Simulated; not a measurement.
Pa46+, 45 electrons, occupied as [Kr] 4d9 (the NIST ground configuration).

All-electron calculation, scalar-relativistic Kohn-Sham, exchange-only LDA, spin-polarised, spherical densities, point nucleus; open shells are filled with parallel spins first (spin-orbit coupling, left out, can overturn this in heavy ions). Program: a radial shooting solver on a logarithmic mesh with Libxc functionals.

Energy parts (eV):
total: -701989.15
kinetic: 829144.12
electron-nucleus: -1676710.34
Hartree: 155226.83
exchange: -9649.76

Orbitals (lengths in bohr, moments of r in powers of bohr; <r^-3> diverges for s and p1/2):
| orbital | occ. | eigenvalue (eV) | <1/r> | <r^-3> |
|---|---|---|---|---|
| 1s up | 1 | -115098.4 | 120.6 | - |
| 1s down | 1 | -115098.3 | 120.6 | - |
| 2s up | 1 | -23166.41 | 28.39 | - |
| 2s down | 1 | -23165.04 | 28.39 | - |
| 2p up | 3 | -19667.45 | 23.81 | 45340 |
| 2p down | 3 | -19666.24 | 23.81 | 45350 |
| 3s up | 1 | -7390.272 | 10.55 | - |
| 3s down | 1 | -7389.343 | 10.55 | - |
| 3p up | 3 | -6412.354 | 9.262 | 11160 |
| 3p down | 3 | -6411.360 | 9.263 | 11160 |
| 3d up | 5 | -5565.223 | 8.598 | 1251 |
| 3d down | 5 | -5563.956 | 8.598 | 1251 |
| 4s up | 1 | -3224.388 | 4.946 | - |
| 4s down | 1 | -3221.460 | 4.945 | - |
| 4p up | 3 | -2874.898 | 4.447 | 3543 |
| 4p down | 3 | -2872.029 | 4.446 | 3542 |
| 4d up | 5 | -2541.994 | 4.126 | 387.2 |
| 4d down | 4 | -2539.106 | 4.125 | 387.1 |

The highest occupied level is 4d down at -2539.1 eV. The density falls to 0.001 e/bohr^3 at r = 0.91 bohr.

Timing: the run behind this took 0.2 s on one thread (processor not recorded).
